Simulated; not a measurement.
Species: neutral flerovium. Configuration: [Rn] 5f14 6d10 7s2 7p2 (a chosen configuration; the ground configuration is not known). Calculated with a radial shooting solver on a logarithmic mesh with Libxc functionals: scalar-relativistic Kohn-Sham, r2SCAN, spin-polarised, spherical densities, finite nucleus; open shells are filled with parallel spins first (spin-orbit coupling, left out, can overturn this in heavy ions); meta-GGA in the generalised Kohn-Sham scheme; Fermi nuclear charge, rms radius 6.1 fm (estimated from 0.836 A^(1/3) + 0.57 fm).

Normalised radial functions P(r) = r R(r), r in bohr:

r,6p down,6d up,7p up
0.0026,0.0282,0.0004,0.0076
0.004236,0.0559,0.0014,0.0150
0.0069,0.1049,0.0046,0.0281
0.01115,0.1762,0.0147,0.0472
0.01817,0.2427,0.0438,0.0651
0.02936,0.2049,0.1098,0.0549
0.04782,-0.0566,0.2099,-0.0153
0.07791,-0.3320,0.2160,-0.0890
0.1259,0.0099,-0.0700,0.0035
0.2051,0.4457,-0.3186,0.1184
0.3315,-0.3846,0.1805,-0.1067
0.54,-0.2864,0.3900,-0.0577
0.8797,1.0587,-0.5425,0.2655
1.422,0.7952,-0.9051,-0.0770
2.316,0.1420,-0.4560,-0.5466
3.773,0.0053,-0.1014,-0.5161
6.097,0.0000,-0.0086,-0.2122
9.932,0.0000,-0.0001,-0.0306

6p down: eigenvalue -79.158 eV, 4 radial nodes at r = 0.0442, 0.125, 0.279, 0.595 bohr, <r> = 1.11 bohr, 90 % of the charge inside 1.58 bohr. 6d up: eigenvalue -17.661 eV, 3 radial nodes at r = 0.116, 0.293, 0.682 bohr, <r> = 1.55 bohr, 90 % of the charge inside 2.33 bohr. 7p up: eigenvalue -3.859 eV, 5 radial nodes at r = 0.0441, 0.125, 0.277, 0.579, 1.33 bohr, <r> = 3.50 bohr, 90 % of the charge inside 5.28 bohr.

Run time: the run behind this took 0.31 s of wall time on one thread (processor not recorded).
